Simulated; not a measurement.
Es LVI, configuration [Kr] 4d8.

All-electron calculation, non-relativistic Kohn-Sham, PBE, spin-polarised, spherical densities, point nucleus; open shells are filled with parallel spins first (spin-orbit coupling, left out, can overturn this in heavy ions); relativity is left out, which matters for an element this heavy. Program: a radial shooting solver on a logarithmic mesh with Libxc functionals.

Energy parts (hartree):
part                       energy
total                 -28324.1620
kinetic                28321.5184
electron-nucleus      -62070.0588
Hartree                 5794.6333
exchange-correlation    -370.2549

Orbitals (lengths in bohr, moments of r in powers of bohr; <r^-3> diverges for s and p1/2; r(max) is where P^2 peaks):
| orbital | occ. | eigenvalue (hartree) | <r^4> | <r^-3> | r(max) |
|---|---|---|---|---|---|
| 1s up | 1 | -4404.520 | 2.438e-07 | - | 0.01014 |
| 1s down | 1 | -4404.517 | 2.438e-07 | - | 0.01014 |
| 2s up | 1 | -862.1668 | 0.00003760 | - | 0.05475 |
| 2s down | 1 | -862.0325 | 0.00003760 | - | 0.05474 |
| 2p up | 3 | -839.4537 | 0.00002321 | 35390 | 0.04233 |
| 2p down | 3 | -839.3495 | 0.00002321 | 35400 | 0.04233 |
| 3s up | 1 | -297.2870 | 0.001113 | - | 0.1464 |
| 3s down | 1 | -297.2153 | 0.001112 | - | 0.1464 |
| 3p up | 3 | -286.4185 | 0.0009531 | 8376 | 0.1369 |
| 3p down | 3 | -286.3502 | 0.0009518 | 8378 | 0.1369 |
| 3d up | 5 | -266.3719 | 0.0005921 | 1529 | 0.1063 |
| 3d down | 5 | -266.2737 | 0.0005916 | 1529 | 0.1064 |
| 4s up | 1 | -140.2682 | 0.01500 | - | 0.3019 |
| 4s down | 1 | -140.0363 | 0.01504 | - | 0.3019 |
| 4p up | 3 | -135.1824 | 0.01451 | 2760 | 0.2963 |
| 4p down | 3 | -134.9456 | 0.01454 | 2754 | 0.2963 |
| 4d up | 5 | -126.0426 | 0.01289 | 487.8 | 0.2793 |
| 4d down | 3 | -125.7942 | 0.01292 | 487.5 | 0.2794 |
| 5s up | 0 | -81.45975 | 0.1161 | - | 0.5320 |
| 5s down | 0 | -81.36628 | 0.1165 | - | 0.5324 |
| 5p up | 0 | -78.92398 | 0.1178 | 1192 | 0.5320 |
| 5p down | 0 | -78.83028 | 0.1181 | 1189 | 0.5324 |

The highest occupied level is 4d down at -3423.0 eV. The spin density at the nucleus is -3.616 e/bohr^3 (1s -0.827, 2s -3.524, 3s -5.147, 4s 5.882). Summed over all electrons, <r^2> = 1.998 bohr^2, which gives a Langevin (diamagnetic) susceptibility term of -1.58 x 10^-6 cm^3/mol. Virial ratio -V/T = 2.00009. For comparison, the ionisation energy in NIST's Atomic Spectra Database is 3449 eV (theoretical). In exact Kohn-Sham theory the highest level is minus the ionisation energy, but local and semilocal functionals leave it too shallow, through self-interaction and a potential that decays too fast; potentials with the right tail come closer. Spin moment in Bohr magnetons: 2. The electron density at the nucleus is 7.023e+05 e/bohr^3.

Cost: the run behind this took 0.22 s of wall time on one thread (processor not recorded).
